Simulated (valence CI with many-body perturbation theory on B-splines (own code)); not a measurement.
**Ts CXII: electric-dipole lines**

Level of theory: relativistic CI+MBPT: four valence electrons over a frozen Dirac-Fock core [He], a basis of 11 s, 11 p, 9 d, 7 f, 5 g, 2 h, 1 i functions for each j, with the one-electron correlation potential Σ1, the two-electron term Σ2, the three-electron term Σ3, Breit, model QED; selected CI, second order for the rest (own B-spline code, finite nucleus).

No measured spectrum was set against this ion. As an estimate, large intervals hold to a few tenths of a per cent, small ones and those within an open d or f shell to about a per cent. Among the levels kept, up to 300 cm⁻¹ of a level comes from second order outside the variational space, and about a tenth of that is noise between levels of different J, which matters for small intervals. The start configuration was taken from a lighter ion of the sequence.

Lines 151 to 200 of 236 in falling wavelength, among levels below 3511.0 Ry, chosen from the strongest by gf and those to the six lowest levels. Wavelengths and rates use the calculated energies. Electric multipoles are in the length gauge, E1 and E2 with the static RPA response of the core. Weak lines are less certain than strong ones. Lines between different terms over intervals too small for the method are left out, as are lines whose strength nearly cancels. The highest levels of a list are the least certain.

Levels are named by their leading jj configuration (3d3/2^4 stands for four electrons in 3d with j = 3/2), which in mixed levels can hold well under half, so a name can repeat and another be missing. Letters in brackets count levels of one name in rising energy.

```csv
λ vac (Å),Upper,Lower,A (s⁻¹),S (a.u.)
0.8205,(2s 2p3/2^3) J=2,(2s^2 2p3/2^2) J=2,1.62e+15,2.20e-03
0.8205,(2p1/2 2p3/2^3) J=1,(2s 2p1/2 2p3/2^2) J=1 [a],2.02e+14,1.65e-04
0.8202,(2p1/2 2p3/2^3) J=2,(2s 2p1/2 2p3/2^2) J=1 [a],1.12e+15,1.52e-03
0.8202,(2p1/2 2p3/2^3) J=1,(2s 2p1/2 2p3/2^2) J=2 [b],4.70e+14,3.84e-04
0.8199,(2p1/2 2p3/2^3) J=2,(2s 2p1/2 2p3/2^2) J=2 [b],2.99e+15,4.07e-03
0.8193,(2s 2p1/2^2 2p3/2) J=1,(2s^2 2p1/2^2) J=0,2.20e+15,1.79e-03
0.8186,(2p1/2 2p3/2^3) J=1,(2s 2p1/2 2p3/2^2) J=0,5.40e+14,4.39e-04
0.8178,(2s 2p3/2^3) J=1,(2s^2 2p3/2^2) J=0,1.07e+15,8.63e-04
0.8175,(2s 2p1/2 2p3/2^2) J=0,(2s^2 2p1/2 2p3/2) J=1,1.68e+15,4.54e-04
0.8165,(2p1/2^2 2p3/2^2) J=0,(2s 2p1/2^2 2p3/2) J=1,3.33e+15,8.95e-04
0.8162,(2s 2p1/2 2p3/2^2) J=2 [b],(2s^2 2p1/2 2p3/2) J=2,3.04e+15,4.08e-03
0.8159,(2s 2p1/2 2p3/2^2) J=2 [b],(2s^2 2p1/2 2p3/2) J=1,2.73e+14,3.66e-04
0.8159,(2s 2p1/2 2p3/2^2) J=1 [a],(2s^2 2p1/2 2p3/2) J=2,3.63e+14,2.92e-04
0.8158,(2s 2p1/2 2p3/2^2) J=1 [b],(2s^2 2p1/2 2p3/2) J=2,1.63e+15,1.31e-03
0.8156,(2s 2p1/2 2p3/2^2) J=1 [a],(2s^2 2p1/2 2p3/2) J=1,1.80e+15,1.45e-03
0.8155,(2s 2p1/2 2p3/2^2) J=1 [b],(2s^2 2p1/2 2p3/2) J=1,1.26e+15,1.01e-03
0.8139,(2p1/2^2 2p3/2^2) J=2,(2s 2p1/2^2 2p3/2) J=2,1.65e+15,2.19e-03
0.8108,(2s 2p3/2^3) J=1,(2s^2 2p3/2^2) J=2,2.81e+15,2.22e-03
0.8085,(2p1/2 2p3/2^3) J=2,(2s 2p1/2 2p3/2^2) J=3,8.10e+14,1.06e-03
0.8073,(2p1/2 2p3/2^3) J=1,(2s 2p1/2 2p3/2^2) J=2 [a],9.55e+14,7.44e-04
0.8070,(2p1/2 2p3/2^3) J=2,(2s 2p1/2 2p3/2^2) J=2 [a],1.43e+13,1.86e-05
0.7096,(2s^2 2p1/2 4s) J=1,(2s^2 2p3/2^2) J=2,1.30e+10,6.89e-09
0.6906,(2s 2p1/2^2 4p1/2) J=1,(2s^2 2p3/2^2) J=2,3.24e+08,1.58e-10
0.6192,(2s^2 2p1/2 3p1/2) J=1,(2s 2p1/2^2 2p3/2) J=1,8.61e+11,3.02e-07
0.6149,(2s^2 2p1/2 3p1/2) J=0,(2s 2p1/2^2 2p3/2) J=1,1.24e+14,1.42e-05
0.6136,(2s^2 2p1/2 3p1/2) J=1,(2s 2p1/2^2 2p3/2) J=2,2.21e+12,7.57e-07
0.6092,(2s 2p1/2^2 3s) J=1,(2s 2p1/2^2 2p3/2) J=1,4.66e+14,1.56e-04
0.6060,(2s 2p1/2^2 3s) J=0,(2s 2p1/2^2 2p3/2) J=1,2.64e+15,2.90e-04
0.6039,(2s 2p1/2^2 3s) J=1,(2s 2p1/2^2 2p3/2) J=2,2.39e+15,7.79e-04
0.6033,(2s^2 2p1/2 3s) J=1,(2s^2 2p1/2 2p3/2) J=2,2.36e+15,7.68e-04
0.6031,(2s^2 2p1/2 3s) J=0,(2s^2 2p1/2 2p3/2) J=1,2.83e+15,3.07e-04
0.6031,(2s^2 2p1/2 3s) J=1,(2s^2 2p1/2 2p3/2) J=1,4.71e+14,1.53e-04
0.5868,(2s 2p1/2^2 3p1/2) J=1,(2s^2 2p1/2 2p3/2) J=2,2.76e+12,8.26e-07
0.5866,(2s 2p1/2^2 3p1/2) J=1,(2s^2 2p1/2 2p3/2) J=1,7.25e+11,2.17e-07
0.5863,(2s 2p1/2^2 3p1/2) J=0,(2s^2 2p1/2 2p3/2) J=1,1.89e+13,1.88e-06
0.5090,(2s^2 2p1/2 3p3/2) J=2,(2s 2p1/2^2 2p3/2) J=1,9.64e+11,3.14e-07
0.5089,(2s^2 2p1/2 3p3/2) J=1,(2s 2p1/2^2 2p3/2) J=1,1.74e+11,3.39e-08
0.5053,(2s^2 2p1/2 3p3/2) J=2,(2s 2p1/2^2 2p3/2) J=2,8.55e+10,2.72e-08
0.5052,(2s^2 2p1/2 3p3/2) J=1,(2s 2p1/2^2 2p3/2) J=2,1.78e+10,3.40e-09
0.4976,(2s 2p1/2^2 3d3/2) J=2,(2s 2p1/2^2 2p3/2) J=1,1.41e+14,4.29e-05
0.4976,(2s 2p1/2^2 3d3/2) J=1,(2s 2p1/2^2 2p3/2) J=1,1.37e+15,2.49e-04
0.4941,(2s 2p1/2^2 3d3/2) J=2,(2s 2p1/2^2 2p3/2) J=2,1.58e+15,4.70e-04
0.4940,(2s 2p1/2^2 3d3/2) J=1,(2s 2p1/2^2 2p3/2) J=2,2.83e+14,5.06e-05
0.4937,(2s^2 2p1/2 3d3/2) J=2,(2s^2 2p1/2 2p3/2) J=2,1.54e+15,4.59e-04
0.4936,(2s^2 2p1/2 3d3/2) J=2,(2s^2 2p1/2 2p3/2) J=1,1.73e+14,5.14e-05
0.4932,(2s^2 2p1/2 3d3/2) J=1,(2s^2 2p1/2 2p3/2) J=2,2.80e+14,4.97e-05
0.4931,(2s^2 2p1/2 3d3/2) J=1,(2s^2 2p1/2 2p3/2) J=1,1.43e+15,2.54e-04
0.4874,(2s 2p1/2^2 3p3/2) J=2,(2s^2 2p1/2 2p3/2) J=2,4.88e+11,1.39e-07
0.4873,(2s 2p1/2^2 3p3/2) J=2,(2s^2 2p1/2 2p3/2) J=1,9.01e+12,2.57e-06
0.4870,(2s 2p1/2^2 3p3/2) J=1,(2s^2 2p1/2 2p3/2) J=2,1.30e+12,2.23e-07
```

The calculation behind this took 2.4 min of wall time on one thread of Arm Neoverse V2. The host was shared, so the time is rough.
